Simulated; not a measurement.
Dispersion coefficients C6 (hartree bohr^6) between ground-configuration atoms and ions, from the Casimir-Polder integral (3/pi) of alpha_A(iw) alpha_B(iw). Calculated with a radial shooting solver on a logarithmic mesh with Libxc functionals: scalar-relativistic Kohn-Sham, LDA (Slater exchange, Perdew-Wang correlation), spin-polarised, spherical densities, finite nucleus; open shells are filled with parallel spins first (spin-orbit coupling, left out, can overturn this in heavy ions); Fermi nuclear charge, rms radius of each element as measured or else 0.836 A^(1/3) + 0.57 fm. Response by self-consistent Sternheimer equations with the Hartree and adiabatic LDA kernel, the relativistic mass of each level held fixed and spin-orbit coupling left out. For heavy and open-shell atoms this level of theory can miss by tens of per cent.

| C6 | Rn+ | Se+ | C3+ | Sm+ | Db3+ | Zr3+ |
|---|---|---|---|---|---|---|
| Rn+ | 229.6 |  |  |  |  |  |
| Se+ | 141.6 | 87.57 |  |  |  |  |
| C3+ | 22.18 | 13.82 | 2.307 |  |  |  |
| Sm+ | 340.8 | 212.5 | 37.33 | 662.8 |  |  |
| Db3+ | 120.2 | 73.29 | 11.06 | 168.6 | 66.38 |  |
| Zr3+ | 71.41 | 43.55 | 6.497 | 97.71 | 39.37 | 23.49 |

Static polarisabilities (bohr^3): Rn+ ([Hg] 6p5) 22.45, Se+ ([Ar] 3d10 4s2 4p3) 14.20, C3+ ([He] 2s1) 2.999, Sm+ ([Xe] 4f6 6s1) 75.16, Db3+ ([Rn] 5f14 6d2) 10.30, Zr3+ ([Kr] 4d1) 5.661. The combination rule 2 Ca Cb / ((alpha_b/alpha_a) Ca + (alpha_a/alpha_b) Cb) gives 13.74 for Se+-C3+, against 13.82 from the integral.

Run times: 6 timed runs behind this took 0.12 to 2.2 s of wall time each (median 1.2 s), on one thread (processor not recorded).
